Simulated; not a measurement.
A set of 12 reactions (group exchange), with CCSD(T)/CBS values in kJ/mol:

```
                                                                reaction     ΔE
           `O=C=[N][SnH2][N]=C=O` + CH₄ → `[CH3][SnH2][N]=C=O` + `N=C=O`   62.9
                   `F[SiH2][NH][GeH3]` + CH₄ → `C[SiH2][NH][GeH3]` + H–F  158.7
                            `C[Si](C)(N)Cl` + CH₄ → `C[Si](C)(C)N` + HCl  128.0
             `FC(F)(F)C[O][AlH2]` + SiH₄ → `[AlH2][O]C[SiH3]` + `FC(F)F`   10.7
                         `CCCCCC=O` + `CNC(C)C` → `CCCCNC(C)C` + `CCC=O`    1.7
 `F[SiH2][NH][GeH3]` + `[OH][GaH2]` → `[OH][GaH][SiH2]F` + `[NH2][GeH3]`   78.8
 `[F][Ge]([F])([SiH3])[SiH3]` + CH₄ → `[CH3][Ge]([F])([F])[SiH3]` + SiH₄   13.0
`[OH][In]([SH])[Br]` + `C=CCC(C)C` → `C[CH](C)[In]([OH])[SH]` + `C=CCBr`  172.2
                                 `CCCCCC=O` + `CCO` → `CCCCO` + `CCCC=O`   -0.7
                                     `CCCCCC=O` + CH₄ → `CCCC=O` + `CCC`    7.9
                  `F[SiH2][NH][GeH3]` + CH₄ → `C[SiH2]F` + `[NH2][GeH3]`   84.4
            `FC(F)(F)C[O][AlH2]` + `BCO` → `OC[BH][AlH2]` + `OCC(F)(F)F`  174.2
```

Computed with an electronic-structure code on PBE0-D4/def2-TZVP structures; ΔE is electronic, products minus reactants. CCSD(T)/CBS adds triple-zeta CCSD(T) − MP2 to the extrapolated MP2 energy (def2 sets, frozen cores). This one scheme is used for every species. DFT in def2-TZVPP. B3LYP here is the variant with VWN-RPA as its local correlation; programs differ in this. def2 core potentials past Kr. For Br, Ga, Ge, In, Sn outer-core shells are correlated without core-valence functions, which leaves a few kJ/mol of doubt a bond. Scalar relativity is left out up to krypton. One conformer a species, not always the lowest. Close contacts that the SMILES don't draw, and that count in the energies: Al···F 2.25 Å in `FC(F)(F)C[O][AlH2]`; O···B 1.68 Å in `BCO`.

Problem. Give the mean, mean absolute and largest difference (level minus CCSD(T)/CBS, kJ/mol) for: PBE-D4, r2SCAN-D4, ωB97X-V, ωB97M-V, B2PLYP, PBE0, B3LYP, MP2/def2-TZVPP, SCS-MP2/def2-TZVPP, MP2/def2-QZVPP, SCS-MP2/def2-QZVPP, HF/CBS(def2), MP2/CBS(def2), CCSD/CBS(def2). (Estimate.)

Solution. The program gave:
| level | mean | mean absolute | largest |
| --- | --- | --- | --- |
| PBE-D4 | -5.3 | 7.8 | -20.3 |
| r2SCAN-D4 | 1.5 | 3.8 | 7.4 |
| ωB97X-V | 1.0 | 2.6 | 8.1 |
| ωB97M-V | 1.5 | 3.0 | 6.9 |
| B2PLYP | 0.5 | 2.7 | 10.5 |
| PBE0 | -3.5 | 5.7 | -14.8 |
| B3LYP | -1.7 | 5.8 | 13.1 |
| MP2/def2-TZVPP | 1.8 | 4.1 | 16.8 |
| SCS-MP2/def2-TZVPP | 1.8 | 4.1 | 10.1 |
| MP2/def2-QZVPP | 2.1 | 3.9 | 15.5 |
| SCS-MP2/def2-QZVPP | 2.1 | 3.9 | 8.8 |
| HF/CBS(def2) | 5.6 | 12.5 | 32.1 |
| MP2/CBS(def2) | 2.0 | 3.5 | 13.8 |
| CCSD/CBS(def2) | 0.0 | 1.7 | -6.2 |

The largest T1 diagnostic in the set is 0.018, for `N=C=O` (customary mark 0.02).

CCSD(T)/CBS is a level of theory with its own doubt, and the functionals carry their triple-zeta basis error, so these figures describe this set and don't rank the functionals.

Wall times of runs on species here (2 to 25 atoms): PBE0-D4/def2-TZVPP single point (35 runs), 0.15 to 13 s each on 2 to 8 threads, plus one NVIDIA H100 GPU for 4 of the runs; r2SCAN-D4/def2-TZVPP single point (35 runs), 0.5 to 10 s each on 2 to 8 threads, plus one NVIDIA H100 GPU for 4 of the runs; B97M-V/def2-TZVPP single point (30 runs), 0.45 to 16 s each on 2 to 8 threads, plus one NVIDIA H100 GPU for 2 of the runs; wB97M-V/def2-TZVPP single point (35 runs), 0.55 to 20 s each on 2 to 8 threads, plus one NVIDIA H100 GPU for 4 of the runs; PBE0-D4/def2-TZVP relaxation (35 runs), 0.65 s to 4.1 min each on 2 to 8 threads, plus one NVIDIA H100 GPU for 7 of the runs; PBE0-D4/def2-TZVP vibrational analysis (28 runs), 1.2 s to 4.2 min each on 2 to 8 threads, plus one NVIDIA H100 GPU for one of the runs. They ran on various AMD EPYC, Arm Neoverse and Intel Xeon processors (where recorded). Some hosts and some GPUs were shared, so the times are rough. The program was a development build.
